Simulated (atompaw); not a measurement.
Varying the PAW (atompaw) potential for Te

Base potential:

* Element: tellurium
* Generator: atompaw 4.2.0.5
* Type: PAW
* Functional: PBEsol
* Relativity: scalar-relativistic
* Frozen core: [Kr] 4d10
* Valence charge: 6
* Reference configuration: 5s2 5p4
* Partial waves: 5s (bound): rc 2.25 bohr; 5s channel at 0.85 Ry: rc 1.85 bohr; 5p (bound): rc 2.25 bohr; 5p channel at 0.55 Ry: rc 2.25 bohr
* Local potential: bessel scheme, radius 1.80 bohr
* Core correction: smooth core density matched at 2.05 bohr
* Augmentation charge: besselshape compensation charge, radius 2.10 bohr; PAW radius 2.25 bohr; waves and projectors: custom rrkj gramschmidtortho

All-electron outer shells of the reference configuration (PBEsol, scalar-relativistic, ld1.x):

| shell | level (eV) | outermost node (bohr) | outermost maximum (bohr) |
| --- | --- | --- | --- |
| 4p | -114.23 | 0.38 | 0.74 |
| 4d | -41.59 | 0.36 | 0.81 |
| 5s | -15.15 | 0.91 | 1.80 |
| 5p | -5.97 | 1.00 | 2.17 |

Cutoffs, loose and tight: the cutoffs (Ry, on a coarse ladder) from which the occupation-weighted sum of valence levels, in a spherical-Bessel basis at the reference potential, stays within 10 and 1 mRy of its value at 400 Ry. They see the waves, projectors and local potential, not the compensation charge or the core. A dash means not determined.

```csv
change,outcome,"cutoff, loose","cutoff, tight",bound ghosts
base,generated,8 Ry,15 Ry,none
"local potential bessel scheme, radius 2.04 bohr",generated,8 Ry,15 Ry,none
functional PBE,generated,8 Ry,15 Ry,none
core correction smooth core density matched at 1.66 bohr,generated,8 Ry,15 Ry,none
```

Question: What comes out with this change to the base: wave 5s channel at 0.85 Ry: rc 1.85 bohr becomes 5s channel at 0.85 Ry: rc 1.24 bohr?

Answer: outcome: failed: atompaw: The overlap operator has at least one negative eigenvalue!. Cause: the overlap operator built from these waves and projectors is not positive definite.

Question: What comes out with this change to the base: augmentation besselshape compensation charge, radius 2.10 bohr; PAW radius 2.25 bohr; waves and projectors: custom polynom vanderbiltortho?

Answer: outcome: generated; cutoff, loose: 10 Ry; cutoff, tight: 15 Ry; bound ghosts: none.

Question: What comes out with this change to the base: augmentation besselshape compensation charge, radius 1.00 bohr; PAW radius 2.25 bohr; waves and projectors: custom rrkj gramschmidtortho?

Answer: outcome: generated, no UPF (negative core plus compensation charge); cutoff, loose: 8 Ry; cutoff, tight: 15 Ry; bound ghosts: none.

Run times: 7 timed runs behind this (1 unconverged or failed) lasted 3.4 to 3.9 s of wall time each (median 3.7 s), on one thread (processor not recorded).
